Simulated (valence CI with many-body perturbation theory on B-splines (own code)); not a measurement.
# Energy levels of Sg²³⁺

Calculated by valence CI with perturbative core correlation (CI+MBPT): five valence electrons over a frozen Dirac-Fock core [Xe] 4f14 5d10, a basis of 7 s, 7 p, 7 d, 7 f, 4 g, 2 h functions for each j, with the one-electron correlation potential Σ1 (screened to all orders), the two-electron term Σ2, the three-electron term Σ3, Breit, model QED; selected single and double excitations, second order for the rest (own B-spline code, finite nucleus).

No measured spectrum was set against this ion. As an estimate, terms of the open shell hold to a few per cent of their energy, and close levels can change places; configurations with another count of f electrons can be misplaced by thousands of cm⁻¹. Core correlation moves these levels by up to 14000 cm⁻¹, and in measured spectra 5 to 20 % of such shifts remained as error; rates that hang on mixing are uncertain with them. Among the levels kept, up to 380 cm⁻¹ of a level comes from second order outside the variational space, and about a tenth of that is noise between levels of different J, which matters for small intervals. The start configuration was taken from a lighter ion of the sequence.

Levels 1 to 45 of 51, with energies above the lowest level, (5f5/2^3 6s^2) J=9/2. "Leading %" is the weight of the configuration and term that name the level; weights of strongly mixed levels are sums over their largest components and can fall short. In the jj column 3d3/2^4 stands for four electrons in 3d with j = 3/2. Lifetimes count E1, E2, E3, M1 and M2 decay at the calculated energies, and are blank where another channel may lead or the interval is too uncertain; long ones can be off by a factor of two.

```
No.  Configuration  Term     J  E (eV)  Leading %  Second component  Lifetime       g                 Leading jj
  1         5f³6s²   ⁴I°   9/2   0.000         66   28 % 5f³6s² ²H°             0.799        5f5/2^3 6s^2 (94 %)
  2         5f³6s²   ²D°   3/2   2.698         39   38 % 5f³6s² ⁴F°             0.775        5f5/2^3 6s^2 (94 %)
  3         5f³6s²   ⁴G°   5/2   4.458         48   28 % 5f³6s² ²F°    199 ms   0.781        5f5/2^3 6s^2 (90 %)
  4         5f³6s²   ⁴I°  11/2   4.557         88   10 % 5f³6s² ²H°    628 μs   0.977  5f5/2^2 5f7/2 6s^2 (97 %)
  5         5f³6s²   ²G°   9/2   6.202         35   24 % 5f³6s² ⁴I°    899 μs   1.006  5f5/2^2 5f7/2 6s^2 (93 %)
  6         5f³6s²   ⁴I°  13/2   6.930         51   40 % 5f³6s² ²K°   6.18 ms   1.032  5f5/2^2 5f7/2 6s^2 (82 %)
  7         5f³6s²   ⁴F°   5/2   7.046         65   17 % 5f³6s² ⁴G°   1.23 ms   0.979  5f5/2^2 5f7/2 6s^2 (96 %)
  8         5f³6s²   ⁴S°   3/2   7.062         41   28 % 5f³6s² ⁴F°   1.39 ms   1.334  5f5/2^2 5f7/2 6s^2 (96 %)
  9         5f³6s²   ²G°   7/2   7.329         50   26 % 5f³6s² ⁴F°   3.82 ms   1.004  5f5/2^2 5f7/2 6s^2 (97 %)
 10         5f³6s²   ⁴G°   7/2   8.355         60   24 % 5f³6s² ⁴F°   1.08 ms   1.068  5f5/2^2 5f7/2 6s^2 (92 %)
 11         5f³6s²   ²K°  15/2   8.410         43   32 % 5f³6s² ²L°   48.0 ms   1.055  5f5/2^2 5f7/2 6s^2 (85 %)
 12         5f³6s²   ⁴D°   1/2   9.367         59   40 % 5f³6s² ²P°   1.13 ms   0.263  5f5/2^2 5f7/2 6s^2 (97 %)
 13         5f³6s²   ⁴D°   3/2   9.372         44   33 % 5f³6s² ²D°   2.33 ms   1.062  5f5/2^2 5f7/2 6s^2 (90 %)
 14         5f³6s²   ⁴D°   5/2   9.381         40   33 % 5f³6s² ²D°    980 μs   1.127  5f5/2^2 5f7/2 6s^2 (93 %)
 15         5f³6s²   ²H°  11/2   9.479         41   38 % 5f³6s² ²I°   6.33 ms   1.058  5f5/2^2 5f7/2 6s^2 (90 %)
 16         5f³6s²   ²H°   9/2  10.113         28   27 % 5f³6s² ⁴G°   4.82 ms   1.119  5f5/2^2 5f7/2 6s^2 (70 %)
 17          5f⁴6s    ⁶I   7/2  10.472         62     30 % 5f⁴6s ⁴H    662 μs   0.551          5f5/2^4 6s (79 %)
 18         5f³6s²   ⁴I°  13/2  10.635         48   46 % 5f³6s² ²K°    376 μs   1.022  5f5/2 5f7/2^2 6s^2 (84 %)
 19          5f⁴6s    ⁶I   9/2  11.894         45     22 % 5f⁴6s ⁴H   33.5 μs   0.904          5f5/2^4 6s (70 %)
 20         5f³6s²   ²H°   9/2  11.938         39   28 % 5f³6s² ⁴G°    420 μs   1.074  5f5/2 5f7/2^2 6s^2 (92 %)
 21         5f³6s²   ⁴I°  15/2  12.251         51   48 % 5f³6s² ²L°    802 μs   1.073  5f5/2 5f7/2^2 6s^2 (71 %)
 22         5f³6s²   ⁴F°   7/2  12.251         45   43 % 5f³6s² ²G°    490 μs   1.063  5f5/2 5f7/2^2 6s^2 (95 %)
 23         5f³6s²   ²H°  11/2  12.521         69   11 % 5f³6s² ²I°    719 μs   1.079  5f5/2 5f7/2^2 6s^2 (87 %)
 24         5f³6s²   ⁴S°   3/2  12.699         33   32 % 5f³6s² ²D°    458 μs   1.255  5f5/2 5f7/2^2 6s^2 (93 %)
 25          5f⁴6s    ⁴F   3/2  13.290         38     21 % 5f⁴6s ⁶G   2.98 μs   0.583          5f5/2^4 6s (89 %)
 26         5f³6s²   ²D°   5/2  13.596         71   18 % 5f³6s² ⁴F°    672 μs   1.182  5f5/2 5f7/2^2 6s^2 (95 %)
 27         5f³6s²   ⁴D°   7/2  13.760         73   14 % 5f³6s² ²F°   1.40 ms   1.325  5f5/2^2 5f7/2 6s^2 (50 %)
 28          5f⁴6s    ⁴F   5/2  13.770         23     18 % 5f⁴6s ⁴D   2.31 μs   1.183          5f5/2^4 6s (85 %)
 29         5f³6s²   ²H°   9/2  13.865         49   27 % 5f³6s² ⁴G°    565 μs   1.060  5f5/2 5f7/2^2 6s^2 (83 %)
 30         5f³6s²   ²P°   1/2  14.239         59   40 % 5f³6s² ⁴D°    763 μs   0.395  5f5/2 5f7/2^2 6s^2 (97 %)
 31         5f³6s²   ⁴G°  11/2  14.294         42   32 % 5f³6s² ²I°    879 μs   1.110  5f5/2 5f7/2^2 6s^2 (92 %)
 32         5f³6s²   ²I°  13/2  14.763         87   12 % 5f³6s² ²K°   1.19 ms   1.058  5f5/2 5f7/2^2 6s^2 (97 %)
 33          5f⁴6s    ⁶I  11/2  14.782         72     14 % 5f⁴6s ⁴H    210 μs   1.039    5f5/2^3 5f7/2 6s (81 %)
 34         5f³6s²   ²D°   3/2  15.054         46   36 % 5f³6s² ⁴D°    370 μs   1.010  5f5/2 5f7/2^2 6s^2 (94 %)
 35         5f³6s²   ²L°  17/2  15.180         99                     1.32 ms   1.057  5f5/2 5f7/2^2 6s^2 (99 %)
 36          5f⁴6s    ⁶I   9/2  15.446         38     15 % 5f⁴6s ²H   5.27 μs   0.958    5f5/2^3 5f7/2 6s (63 %)
 37         5f³6s²   ²F°   5/2  15.699         50   31 % 5f³6s² ⁴D°    276 μs   0.999  5f5/2 5f7/2^2 6s^2 (95 %)
 38          5f⁴6s    ⁶F   1/2  15.839         72     25 % 5f⁴6s ⁴D   14.5 μs  -0.447    5f5/2^3 5f7/2 6s (92 %)
 39          5f⁴6s    ⁴G   7/2  16.301         28     17 % 5f⁴6s ⁶I   5.55 μs   0.979    5f5/2^3 5f7/2 6s (80 %)
 40          5f⁴6s    ⁶I  13/2  16.415         54     25 % 5f⁴6s ⁴K    131 μs   1.080    5f5/2^3 5f7/2 6s (69 %)
 41          5f⁴6s    ⁶F   3/2  16.467         40     29 % 5f⁴6s ⁶G   6.18 μs   0.714    5f5/2^3 5f7/2 6s (90 %)
 42          5f⁴6s    ⁶G   5/2  16.818         44     23 % 5f⁴6s ⁴G   3.81 μs   0.905    5f5/2^3 5f7/2 6s (93 %)
 43         5f³6s²   ²G°   9/2  17.075         71   12 % 5f³6s² ⁴F°    512 μs   1.121  5f5/2 5f7/2^2 6s^2 (47 %)
 44         5f³6s²   ²K°  15/2  17.157         55   24 % 5f³6s² ⁴I°    339 μs   1.073        5f7/2^3 6s^2 (84 %)
 45          5f⁴6s    ⁴K  15/2  17.278         34     27 % 5f⁴6s ⁶I    384 μs   1.086    5f5/2^3 5f7/2 6s (79 %)
```

The ionisation energy to 5f²6s² ³H4 of the next ion comes out as 552.25 eV. All 51 levels together are meant to be complete up to 18.000 eV.

Run time: the calculation behind this took 27 min of wall time on one thread of Arm Neoverse V1. The host was shared with other jobs, which can slow a run.
